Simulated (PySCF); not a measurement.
Method: B3LYP-D3(BJ)/def2-TZVP // BP86-D3(BJ)/def2-SVP (PySCF 2.14.0). Isolated molecules, 0 K electronic values unless said otherwise. One relaxed conformer stands for a flexible species; it need not be the lowest. B3LYP has the VWN-RPA correlation part, as in Gaussian. 

Reference species: [Zr(formamidinato)(Cl)3] (neutral, multiplicity 1).

| Quantity | Result |
|---|---|
| HOMO–LUMO gap | 5.14 eV |
| HOMO | -7.62 eV |

Changed species: [Zr(formamidinato)(Br)3] (X = Br; the reference has X = Cl).

### Question
What does the change do to the HOMO–LUMO gap and HOMO?

### Answer
the HOMO–LUMO gap falls by 0.15 eV, to 4.99 eV; the HOMO rises by 0.03 eV, to -7.59 eV.
